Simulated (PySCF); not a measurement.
Isomers of C5H6F3N, mass 137.045 u with the commonest isotopes. The calculation used PBE0/pcSseg-1 in PySCF (dipole) on a GFN2-xTB geometry, gas phase. One conformer each, none proved a minimum here; rigid rotors.

**Question.** Order these by out-of-plane moment Σ m c² = (Ia + Ib − Ic)/2, largest first.
A. `[H]/[N:5]=[C:4](/[CH2:3][CH:2]=[CH2:1])[C:6]([F:7])([F:8])[F:9]` with C1–C2–C3–C4 -115°, C2–C3–C4–N5 -119°
B. `FC(F)(F)C1=NCCC1`
C. `[CH:1]#[C:2][C@:3]([CH3:4])([NH2:5])[C:6]([F:7])([F:8])[F:9]` with C2–C3–N5–H -59° and 62°
D. `[H]/[N:4]=[CH:3]/[C:2](=[CH2:1])[CH2:5][C:6]([F:7])([F:8])[F:9]` with C1–C2–C3–N4 174°, C1–C2–C5–C6 77°

**Answer.** C (96.00 u·Å²), A (56.76 u·Å²), D (50.85 u·Å²), B (48.62 u·Å²).

**Question.** Order these by dipole moment, smallest first.
A. `FC(F)(F)C1=NCCC1`
B. `[CH:1]#[C:2][C@:3]([CH3:4])([NH2:5])[C:6]([F:7])([F:8])[F:9]` with C2–C3–N5–H -59° and 62°
C. `[H]/[N:4]=[CH:3]/[C:2](=[CH2:1])[CH2:5][C:6]([F:7])([F:8])[F:9]` with C1–C2–C3–N4 174°, C1–C2–C5–C6 77°
D. `[H]/[N:5]=[C:4](/[CH2:3][CH:2]=[CH2:1])[C:6]([F:7])([F:8])[F:9]` with C1–C2–C3–C4 -115°, C2–C3–C4–N5 -119°

**Answer.** D (0.70 D), B (2.84 D), C (3.33 D), A (3.65 D).

**Question.** Order these by rotational constant B, smallest first.
A. `[H]/[N:4]=[CH:3]/[C:2](=[CH2:1])[CH2:5][C:6]([F:7])([F:8])[F:9]` with C1–C2–C3–N4 174°, C1–C2–C5–C6 77°
B. `[CH:1]#[C:2][C@:3]([CH3:4])([NH2:5])[C:6]([F:7])([F:8])[F:9]` with C2–C3–N5–H -59° and 62°
C. `[H]/[N:5]=[C:4](/[CH2:3][CH:2]=[CH2:1])[C:6]([F:7])([F:8])[F:9]` with C1–C2–C3–C4 -115°, C2–C3–C4–N5 -119°
D. `FC(F)(F)C1=NCCC1`

**Answer.** D (1151 MHz), A (1230 MHz), C (1401 MHz), B (1499 MHz).

```
                SMILES  point group  Ia (u·Å²)  Ib (u·Å²)  Ic (u·Å²)      κ  μa (D)  μb (D)  μc (D)
 C#C[C@](C)(N)C(F)(F)F           C1     235.05     337.07     380.12  -0.59    2.68    0.94    0.20
      FC(F)(F)C1=NCCC1      near Cs     155.27     439.22     497.25  -0.88    3.23    1.69    0.00
[H]/N=C(/CC=C)C(F)(F)F           C1     213.81     360.82     461.10  -0.52    0.67    0.04    0.19
[H]/N=C/C(=C)CC(F)(F)F           C1     196.47     410.73     505.49  -0.71    2.99    1.44    0.23
```

Cost: 4 timed runs behind this (PBE0/pcSseg-1 NMR shielding; inputs of 15 atoms) took 22 to 30 s of wall time each, on one thread (processor not recorded).
